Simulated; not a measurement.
Input:

Input:
```yaml
crystal:
  periodic: [false, false, false]
  atoms:
    - {symbol: C, position_ang: [-2.87126342, -0.96495414, 0.54839182]}
    - {symbol: C, position_ang: [-1.70718957, -0.45936687, -0.22024206]}
    - {symbol: C, position_ang: [-0.36632806, -0.76386727, 0.44680197]}
    - {symbol: C, position_ang: [0.85187967, -0.26413084, -0.31092891]}
    - {symbol: C, position_ang: [2.16360514, -0.70401384, 0.30835443]}
    - {symbol: Cl, position_ang: [0.82765430, 1.56407531, -0.39944553]}
    - {symbol: H, position_ang: [-3.83148829, -1.10547206, 0.07233915]}
    - {symbol: H, position_ang: [-2.82271678, -1.06190326, 1.62513557]}
    - {symbol: H, position_ang: [-1.78705454, 0.62924386, -0.35781738]}
    - {symbol: H, position_ang: [-1.71723788, -0.87539861, -1.23478545]}
    - {symbol: H, position_ang: [-0.25656034, -1.84865886, 0.55122241]}
    - {symbol: H, position_ang: [-0.35039640, -0.34771514, 1.45802924]}
    - {symbol: H, position_ang: [0.79986057, -0.57501621, -1.35410381]}
    - {symbol: H, position_ang: [3.01330051, -0.31546993, -0.25112383]}
    - {symbol: H, position_ang: [2.23982963, -0.35528074, 1.33900269]}
    - {symbol: H, position_ang: [2.21811758, -1.79561165, 0.30841209]}
basis:
  gaussian:
    orbitals: def2-TZVPD
hamiltonian:
  xc: {name: B2GP-PLYP}
magnetization: {spin_polarized: true, initial_magnetization: 1}
correlation: {electrons: outside_noble_gas}
```

**Question.** What final total energy does it print?

**Answer.** -656.36748 Eh (B2GP-PLYP/def2-TZVPD). The basis has 321 functions.

It need not be the lowest isomer of its formula.
